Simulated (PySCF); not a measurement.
Constitutional and geometric isomers with formula C2H4BN. Gas-phase values, no solvent. One relaxed conformer stands for each flexible species; it need not be the lowest. Strings in code marks are SMILES. All members: neutral, multiplicity 1. Level: TPSSh-D3(BJ)/def2-TZVP // CAM-B3LYP-D3(BJ)/def2-TZVP (PySCF), beside PBE-D3(BJ)/def2-TZVP // CAM-B3LYP-D3(BJ)/def2-TZVP (PySCF) at the same geometries. 

```
species                               HOMO–LUMO gap, PBE (eV)  HOMO–LUMO gap, TPSSh-D3(BJ) (eV)
------------------------------------  -----------------------  --------------------------------
`[H]/B=C/N=C` (B–C–N–C torsion 180°)                     2.53                              3.56
`[H]/N=C\C=B` (B–C–C–N torsion 180°)                     2.82                              3.82
`[H]/N=C\B=C` (C–B–C–N torsion 3°)                       3.39                          withheld
`B=NC=C` (B–N–C–C torsion 180°)                          4.34                              5.29
`BNC#C` (H–B–N–C torsion 0°)                             4.52                              5.55
`NC1=CB1` (H–N–C–C torsion 0°)                           5.75                              6.80
```

Task: Fit y = a + b·x, y being the HOMO–LUMO gap at the first level, to the 5 complete rows by least squares, with x = the PBE value in eV. Give a, b and the rms residual, and predict the withheld value.

Result: Means of the 5 rows: x̄ = 3.992, ȳ = 5.004 eV. Σ(x − x̄)² = 7.0015 and Σ(x − x̄)(y − ȳ) = 7.044, so b = 1.006 and a = ȳ − b·x̄ = 0.988 eV. The rms residual is 0.034 eV. At x = 3.39 the line gives 4.40 eV. The run for `[H]/N=C\B=C` (C–B–C–N torsion 3°) gave 4.37 eV, so the line is off by 0.03 eV, within twice the rms residual.

Codes: PySCF.
